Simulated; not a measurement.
Results of a calculation; reference values are marked as such.
All-electron atom: the radium ion Ra31+ in [Kr] 4d10 4f11.

Level of theory: Dirac Kohn-Sham, PBE, spin-unpolarised, spherical densities, point nucleus; open shells are shared between the two j in proportion to 2j + 1 (a radial shooting solver on a logarithmic mesh with Libxc functionals).

Energy parts (Ry):
part                        energy
total                  -49168.1693
kinetic                 59121.8811
electron-nucleus      -121735.6824
Hartree                 14252.8302
exchange-correlation     -807.1982

Orbitals (lengths in bohr, moments of r in powers of bohr; <r^-3> diverges for s and p1/2; r(max) is where P^2 peaks):
| orbital | occ. | eigenvalue (Ry) | <r^2> | <r^-3> | <1/r> | r(max) |
|---|---|---|---|---|---|---|
| 1s1/2 | 2 | -7718.744 | 0.0002958 | - | 113.8 | 0.008768 |
| 2s1/2 | 2 | -1475.730 | 0.004389 | - | 28.50 | 0.05185 |
| 2p1/2 | 2 | -1423.477 | 0.003053 | - | 28.40 | 0.03742 |
| 2p3/2 | 4 | -1197.159 | 0.004223 | 30110 | 21.65 | 0.04584 |
| 3s1/2 | 2 | -418.7284 | 0.02829 | - | 10.43 | 0.1460 |
| 3p1/2 | 2 | -395.1328 | 0.02553 | - | 10.32 | 0.1355 |
| 3p3/2 | 4 | -343.3779 | 0.03165 | 7364 | 8.548 | 0.1523 |
| 3d3/2 | 4 | -305.6453 | 0.02387 | 1304 | 8.449 | 0.1175 |
| 3d5/2 | 6 | -294.8950 | 0.02551 | 1029 | 8.075 | 0.1220 |
| 4s1/2 | 2 | -152.4877 | 0.1283 | - | 4.547 | 0.3232 |
| 4p1/2 | 2 | -141.9713 | 0.1279 | - | 4.443 | 0.3193 |
| 4p3/2 | 4 | -128.0759 | 0.1531 | 2011 | 3.842 | 0.3509 |
| 4d3/2 | 4 | -111.2049 | 0.1507 | 337.0 | 3.681 | 0.3379 |
| 4d5/2 | 6 | -108.5291 | 0.1583 | 260.7 | 3.554 | 0.3469 |
| 4f5/2 | 4.71429 | -86.66614 | 0.1443 | 65.37 | 3.323 | 0.2933 |
| 4f7/2 | 6.28571 | -85.94814 | 0.1476 | 61.79 | 3.277 | 0.2970 |
| 5s1/2 | 0 | -75.36259 | 0.4548 | - | 2.288 | 0.6351 |
| 5p1/2 | 0 | -70.82457 | 0.4739 | - | 2.217 | 0.6462 |
| 5p3/2 | 0 | -66.20128 | 0.5416 | 689.6 | 2.007 | 0.6963 |

The highest occupied level is 4f7/2 at -1169.4 eV. For comparison, the ionisation energy in NIST's Atomic Spectra Database is 1180 eV (theoretical). In exact Kohn-Sham theory the highest level is minus the ionisation energy, but local and semilocal functionals leave it too shallow, through self-interaction and a potential that decays too fast; potentials with the right tail come closer. Summed over all electrons, <r^2> = 4.801 bohr^2, which gives a Langevin (diamagnetic) susceptibility term of -3.8 x 10^-6 cm^3/mol. The density falls to 0.001 e/bohr^3 at r = 1.15 bohr.

Run on one thread of a shared host, so times are rough (Arm Neoverse V2): 0.13 s of CPU time, 0.13 s wall, 14 iterations on 2476 mesh points.

Beside tabulated values, note that spin-unpolarised runs miss the spin-polarisation part of the exchange energy of open shells.
